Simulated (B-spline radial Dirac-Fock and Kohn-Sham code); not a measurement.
## Compton profile of No⁴⁹⁺

System: nobelium as No⁴⁹⁺, configuration [Kr] 4d10 4f7.

Input file task.json (cfg lists n, l and occupation; rrms is the nuclear radius in fm):

```json
{"items": [{
  "Z": 102,
  "q": 49,
  "cfg": [[1, 0, 2], [2, 0, 2], [2, 1, 6], [3, 0, 2], [3, 1, 6], [3, 2, 10], [4, 0, 2], [4, 1, 6], [4, 2, 10], [4, 3, 7]],
  "A": 259,
  "rrms": 5.8989,
  "do": ["scatter"],
  "s": [0.0, 0.05, 0.06, 0.07, 0.09, 0.11, 0.14, 0.17, 0.21, 0.26, 0.32, 0.39, 0.48, 0.59, 0.72, 0.89, 1.09, 1.34, 1.65, 2.02, 2.49, 3.06, 3.76],
  "pz": [0, 0.1, 0.2, 0.3, 0.4, 0.5, 0.6, 0.8, 1.0, 1.2, 1.4, 1.6, 1.8, 2.0, 2.5, 3.0, 4.0, 5.0, 7.0, 10.0, 15.0, 20.0, 30.0, 40.0, 60.0, 100.0],
  "hv_scatter": [1000, 10000, 17479.3, 20000, 50000, 100000, 200000, 500000]
}]}
```

Run with: `python xray_run.py task.json out`

Calculated with a radial B-spline solver, using the impulse approximation on relativistic Hartree-Fock (Dirac-Fock) wave functions, averaged over the configuration. pz is in atomic units of momentum; subshell profiles are per electron, for a selection of subshells; open shells are spread over both j values by their weights.

```
 pz   J total   J 2p1/2   J 4p3/2   J 4d3/2   J 4f7/2
  0     1.902    0.0107    0.0633    0.0460    0.0355
0.8     1.896    0.0107    0.0633    0.0460    0.0355
  1     1.892    0.0107    0.0633    0.0460    0.0355
1.2     1.888    0.0107    0.0632    0.0460    0.0355
1.4     1.883    0.0107    0.0631    0.0460    0.0355
1.6     1.877    0.0107    0.0630    0.0460    0.0355
1.8     1.870    0.0107    0.0628    0.0460    0.0355
  2     1.862    0.0107    0.0625    0.0460    0.0355
2.5     1.838    0.0107    0.0615    0.0460    0.0355
  3     1.809    0.0107    0.0599    0.0459    0.0354
  4     1.732    0.0107    0.0545    0.0453    0.0354
  5     1.631    0.0107    0.0463    0.0438    0.0352
  7     1.376    0.0107    0.0269    0.0370    0.0339
 10    0.9762    0.0106   0.00881    0.0204    0.0275
 15    0.5496    0.0103   0.00567   0.00421    0.0128
 20    0.3400   0.00977   0.00338   0.00236   0.00448
 30    0.1484   0.00783  0.000495   0.00160  0.000474
 40   0.07393   0.00558  0.000405  0.000583  5.87e-05
 60   0.02493   0.00237  0.000177  6.47e-05  1.79e-06
100  0.006286  0.000433  1.67e-05  1.97e-06    < 1e-6
```

J(0) = 1.902. The 4d5/2 subshell gives the largest part, 15 %.

Mean momentum ⟨p⟩ by subshell (a.u.): 1s1/2 138, 2s1/2 48.9, 2p1/2 62.8, 2p3/2 46.7, 3s1/2 23.8, 3p1/2 28.3, 3p3/2 23.5, 3d3/2 28.2, 3d5/2 26.9, 4s1/2 13.5, 4p1/2 15.2, 4p3/2 13.4, 4d3/2 15.1, 4d5/2 14.6, 4f5/2 16.4, 4f7/2 16.2.
